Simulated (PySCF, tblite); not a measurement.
Isomers of [C9H8]+ (charge +1 and doublet state), one GFN2-xTB conformer each. Single-point energies are computed at B3LYP/pcH-1 (PySCF, gas phase, no added dispersion term), electronic only. GFN2-xTB treats the open shell by occupation alone, and not every SCF solution was tested for stability.

| SMILES | GFN2-xTB relative energy (kcal/mol) |
| --- | --- |
| C#C/C(=C\[C]=[CH+])C(=C)C | 3.3 |
| [CH+]=[C]CC#C/C=C/C=C | 0.0 |
| C#C[C@H](C#C[C]=[CH+])CC | 24.3 |

Conformers: `[CH:1]#[C:2]/[C:3](=[CH:4]\[C:5]=[CH+:6])[C:7](=[CH2:8])[CH3:9]` (charge +1 and doublet state) with C2–C3–C7–C8 0°; `[CH+:1]=[C:2][CH2:3][C:4]#[C:5]/[CH:6]=[CH:7]/[CH:8]=[CH2:9]` (charge +1 and doublet state) with C6–C7–C8–C9 180°; `[CH:1]#[C:2][C@H:3]([C:4]#[C:5][C:6]=[CH+:7])[CH2:8][CH3:9]` (charge +1 and doublet state) with C2–C3–C8–C9 -175°.

Q: What does B3LYP/pcH-1 give for the same structures?

A: 
```csv
SMILES,B3LYP/pcH-1 E (Eh),B3LYP/pcH-1 (kcal/mol),GFN2-xTB (kcal/mol),point group
[CH+]=[C]CC#C/C=C/C=C,-347.34180,0.0,0.0,Cs
C#C/C(=C\[C]=[CH+])C(=C)C,-347.33862,2.0,3.3,Cs
C#C[C@H](C#C[C]=[CH+])CC,-347.27491,42.0,24.3,C1
```

Both levels put the same isomer lowest; measured from each level's own lowest isomer, the values differ by up to 17.7 kcal/mol (C#C[C@H](C#C[C]=[CH+])CC: 24.3 against 42.0). Neighbours under 5.0 kcal/mol apart ([CH+]=[C]CC#C/C=C/C=C and C#C/C(=C\[C]=[CH+])C(=C)C) can change places with a better method, another conformer or zero-point energy.

Q: What happens when harmonic zero-point energies from GFN2-xTB frequencies are added?

A: 
```tsv
SMILES	ZPE (kcal/mol)	electronic (kcal/mol)	with ZPE (kcal/mol)
[CH+]=[C]CC#C/C=C/C=C	79.3	0.0	0.0
C#C/C(=C\[C]=[CH+])C(=C)C	79.5	2.0	2.1
C#C[C@H](C#C[C]=[CH+])CC	79.3	42.0	41.9
```

The zero-point energies span 0.2 kcal/mol. The order is unchanged.

Wall times with 17 atoms in the input: PySCF (3 runs), 93 s to 3.8 min each. They ran on one thread of various Arm Neoverse and Intel Xeon processors. The times give a sense of scale. The hosts were shared, so the times are rough.
